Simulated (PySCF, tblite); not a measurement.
Isomers of C5H15OPSi, one GFN2-xTB conformer each. Single-point energies are computed at PBE0/pcSseg-1 (PySCF, gas phase, no added dispersion term), electronic only.

Question: Rank them by PBE0/pcSseg-1 energy, lowest first (kcal/mol).
A. `[CH3:1][O:2][C@H:3]([CH3:4])[CH2:5][CH2:6][SiH2:7][PH2:8]` with C1–O2–C3–C4 -169°, O2–C3–C5–C6 53°, C3–C5–C6–Si7 -157°, C5–C6–Si7–P8 47°, C6–Si7–P8–H -97° and 171°
B. `[CH3:1][CH:2]([CH3:3])[P:4]([CH2:5][OH:6])[CH2:7][SiH3:8]` with C1–C2–P4–C5 168°, C2–P4–C5–O6 -167°, P4–C5–O6–H -62°, C2–P4–C7–Si8 153°
C. `[CH3:1][CH2:2][P:3]([CH2:4][SiH3:5])[CH2:6][O:7][CH3:8]` with C1–C2–P3–C4 71°, C2–P3–C4–Si5 160°, C2–P3–C6–O7 -60°, P3–C6–O7–C8 179°
D. `[CH3:1][O:2][Si@H:3]([PH2:4])[C:5]([CH3:6])([CH3:7])[CH3:8]` with C1–O2–Si3–P4 -41°, O2–Si3–P4–H 176° and 84°
E. `[CH3:1][CH2:2][O:3][CH2:4][Si@H:5]([PH2:6])[CH2:7][CH3:8]` with C1–C2–O3–C4 70°, C2–O3–C4–Si5 173°, O3–C4–Si5–P6 -6°, C4–Si5–P6–H -73° and -165°, C4–Si5–C7–C8 -68°
F. `[CH3:1][P@@H:2](=[O:3])[CH2:4][Si:5]([CH3:6])([CH3:7])[CH3:8]` with C1–P2–C4–Si5 180°
G. `[CH3:1][CH2:2][C:3]([CH3:4])([CH3:5])[O:6][SiH2:7][PH2:8]` with C1–C2–C3–C4 59°, C2–C3–O6–Si7 180°, C3–O6–Si7–P8 -175°, O6–Si7–P8–H -87° and 180°

Answer: F (0.0), D (19.9), G (20.5), A (49.2), E (50.2), B (51.3), C (57.0).

As drawn, the lowest has a P=O bond, which the highest lacks. Neighbours under 2.5 kcal/mol apart (CO[Si@H](P)C(C)(C)C and CCC(C)(C)O[SiH2]P; CO[C@H](C)CC[SiH2]P and CCOC[Si@H](P)CC; CCOC[Si@H](P)CC and CC(C)P(CO)C[SiH3]) can change places with a better method, another conformer or zero-point energy. GFN2-xTB itself gives, in the same order: 19.6, 14.8, 0.0, 48.8, 56.7, 52.3, 54.8. GFN2-xTB puts CCC(C)(C)O[SiH2]P lowest instead; measured from each level's own lowest isomer, the values differ by up to 20.5 kcal/mol (CCC(C)(C)O[SiH2]P: 0.0 against 20.5).

Question: Which frontier levels, dipoles and rotational constants go with these structures?

Answer: 
```
                 SMILES  HOMO (eV, PBE0/pcSseg-1)  LUMO (eV)  dipole (D)       A, B, C (MHz)
C[P@@H](=O)C[Si](C)(C)C                     -7.56       0.99        3.59  2282, 815.7, 767.2
    CO[Si@H](P)C(C)(C)C                     -7.22       0.46        0.89   1689, 1092, 812.1
      CCC(C)(C)O[SiH2]P                     -7.32       0.37        1.97  2074, 797.3, 677.2
    CO[C@H](C)CC[SiH2]P                     -7.22       0.53        1.36  2035, 744.0, 602.6
        CCOC[Si@H](P)CC                     -6.80       0.78        2.50  1778, 775.7, 582.4
      CC(C)P(CO)C[SiH3]                     -6.74       0.54        2.11  2288, 856.2, 669.9
        CCP(C[SiH3])COC                     -6.61       0.85        1.74   1353, 1089, 704.7
```

Question: What happens when harmonic zero-point energies from GFN2-xTB frequencies are added?

Answer: 
| SMILES | ZPE (kcal/mol) | electronic (kcal/mol) | with ZPE (kcal/mol) |
| --- | --- | --- | --- |
| C[P@@H](=O)C[Si](C)(C)C | 118.2 | 0.0 | 0.0 |
| CO[Si@H](P)C(C)(C)C | 118.1 | 19.9 | 19.9 |
| CCC(C)(C)O[SiH2]P | 117.3 | 20.5 | 19.6 |
| CO[C@H](C)CC[SiH2]P | 116.6 | 49.2 | 47.6 |
| CCOC[Si@H](P)CC | 117.8 | 50.2 | 49.8 |
| CC(C)P(CO)C[SiH3] | 116.7 | 51.3 | 49.9 |
| CCP(C[SiH3])COC | 115.9 | 57.0 | 54.7 |

The zero-point energies span 2.3 kcal/mol. The lowest isomer stays, but the order above it changes.

Wall times with 23 atoms in the input, where recorded: PBE0/pcSseg-1 NMR shielding in PySCF (7 runs), 51 s to 2.7 min each. They ran on one thread of Arm Neoverse V1 (where recorded). Some hosts were shared with other jobs.
